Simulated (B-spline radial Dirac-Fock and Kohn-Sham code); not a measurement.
# Scattering functions of Ta⁵⁰⁺

System: Ta⁵⁰⁺, 1s2 2s2 2p6 3s2 3p6 3d5.

Method: Dirac-Fock densities. Computed with a B-spline atomic structure program. f₀ is the Fourier transform of the spherical electron density, S the Waller-Hartree incoherent function, and s = sin θ/λ.

| s (Å⁻¹) | f₀ | S |
| --- | --- | --- |
| 0 | 23.000 | 0.000 |
| 0.05 | 22.990 | 0.010 |
| 0.06 | 22.985 | 0.014 |
| 0.08 | 22.973 | 0.025 |
| 0.1 | 22.958 | 0.039 |
| 0.12 | 22.940 | 0.056 |
| 0.16 | 22.893 | 0.099 |
| 0.2 | 22.833 | 0.155 |
| 0.25 | 22.740 | 0.241 |
| 0.32 | 22.576 | 0.391 |
| 0.41 | 22.309 | 0.635 |
| 0.52 | 21.903 | 1.004 |
| 0.66 | 21.270 | 1.574 |
| 0.84 | 20.291 | 2.441 |
| 1.07 | 18.836 | 3.699 |
| 1.36 | 16.814 | 5.397 |
| 1.73 | 14.202 | 7.524 |
| 2.2 | 11.252 | 9.912 |
| 2.79 | 8.521 | 12.279 |
| 3.55 | 6.481 | 14.487 |
| 4.51 | 5.200 | 16.452 |
| 5.73 | 4.122 | 18.229 |
| 7.29 | 2.943 | 19.742 |

f₀ starts at the number of electrons, 23, and has fallen to half at s ≈ 2.16 Å⁻¹. The sum of ⟨r²⟩ over the electrons is 0.5698 bohr².
